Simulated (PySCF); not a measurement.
CrCp(GeH3)(CO)3, C₈H₈CrGeO₃ (singlet state).
Bonds: Cr1–C2, Cr1–C3, Cr1–C4, Cr1–C5, Cr1–C6, Cr1–Ge12, Cr1–C16, Cr1–C18, Cr1–C20, C2–C3, C2–C6, C3–C4, C4–C5, C5–C6, C16–O17, C18–O19, C20–O21. Hydrogens: H7 on C2; H8 on C3; H9 on C4; H10 on C5; H11 on C6; H13, H14, H15 on Ge12.

Computed by this run: PBE0-D3(BJ)/def2-SVP geometry optimisation, gas phase (PySCF 2.14.0); density fitting, grid level 1; the optimiser is geomeTRIC in internal coordinates, started from a GFN2-xTB structure with every atom displaced at random (about 0.03 Å).

Step 0: E = -99455.6026 eV
```
atom  x, y, z in Å  |  force x, y, z in eV/Å
Cr1    -0.2735   -0.0685   -0.2286   -5.053   3.295  -2.210
C2     -1.1759    0.7632    1.6807   -0.014  -0.173  -0.127
C3      0.1449    1.1060    1.5947    5.684   0.995   0.594
C4      1.0485   -0.0831    1.5793   -9.758  -0.110  -0.913
C5      0.0299   -1.1887    1.5945    1.940   1.653   0.643
C6     -1.2742   -0.6204    1.6807   -0.125  -2.166   0.085
H7     -1.9487    1.4620    1.8331   -1.240   0.872  -0.168
H8      0.6682    2.1216    1.7138   -1.329  -1.238  -0.520
H9      2.0176   -0.1523    1.7551    4.915  -0.213   0.426
H10     0.2940   -2.2189    1.7651   -0.051  -0.553  -0.311
H11    -2.1998   -1.2072    1.8609    0.546   0.357  -0.480
Ge12    1.8673   -0.0023   -1.3244   -0.964   0.703  -0.871
H13     2.6204   -1.1976   -1.0974    1.262  -2.209   0.706
H14     2.7390    1.1062   -0.8685    0.617   1.091   0.563
H15     2.0068    0.0716   -2.8437   -0.444   0.192  -0.467
C16    -0.4724    1.4398   -1.4092    2.129   0.783  -0.284
O17    -0.5790    2.2933   -2.1978   -0.185  -1.290   1.440
C18    -1.8147    0.0111   -1.3219   -0.029  -0.513   1.913
O19    -2.7201   -0.0338   -2.0362   -0.159   0.321  -0.085
C20    -0.5450   -1.3510   -1.4280    2.602  -4.578  -2.313
O21    -0.6201   -2.2351   -2.2320   -0.343   2.781   2.382
```

Task: Estimate the geometry and energy of step 1. (The exact step hangs on the optimiser's Hessian estimate; all steps are aligned on step 0, rigid shifts and turns removed.)

Result: E = -99457.4802 eV, largest force 4.798 eV/Å
```
atom  x, y, z in Å  |  force x, y, z in eV/Å
Cr1    -0.2872   -0.0619   -0.2429   -3.979   2.163  -1.582
C2     -1.1953    0.7793    1.6299    0.045   0.247  -0.080
C3      0.1597    1.1319    1.5549    2.006  -0.859   0.280
C4      0.9579   -0.0806    1.5305   -1.939  -0.381   0.400
C5      0.0100   -1.1874    1.5691    1.204   0.888   0.572
C6     -1.2876   -0.6293    1.6392   -0.087  -0.639  -0.003
H7     -2.0055    1.4951    1.7495   -0.179  -0.065  -0.289
H8      0.6569    2.1024    1.6373   -0.474   0.097  -0.284
H9      2.0221   -0.1607    1.7004    0.351   0.047  -0.332
H10     0.2736   -2.2334    1.7194   -0.035  -0.033  -0.314
H11    -2.1971   -1.2127    1.7836   -0.063   0.064  -0.293
Ge12    1.8855    0.0074   -1.3424    0.387  -0.231  -0.329
H13     2.6855   -1.2834   -1.0716    0.096  -0.119   0.173
H14     2.7617    1.1839   -0.8518   -0.014   0.078   0.090
H15     1.9173    0.0948   -2.8902   -0.187   0.095   0.027
C16    -0.3994    1.4448   -1.3365    1.615  -0.288   0.250
O17    -0.5178    2.3340   -2.0587   -0.183   0.035   0.246
C18    -1.8539    0.0243   -1.2254   -0.355  -0.438   1.095
O19    -2.8040    0.0396   -1.8825    0.303   0.132   0.190
C20    -0.4377   -1.4423   -1.3975    1.729  -1.645  -0.483
O21    -0.5315   -2.3299   -2.1437   -0.242   0.852   0.663
```

The energy changes by -1.8775 eV. The first-order estimate −F·Δx gives -2.8489 eV and the mean of the old and new forces, exact on a quadratic surface, -1.9017 eV. The step makes an angle of 68° with the force vector and moves no atom by more than 0.190 Å.

What follows is the cost of the whole optimisation. Hardware: 2 threads, AMD EPYC 7B13 (x86_64), no GPU, shared host with 96 logical CPUs at a one-minute load of 29. Cost: 8.9 min wall, 21 min CPU, 1.9 GiB resident at most.
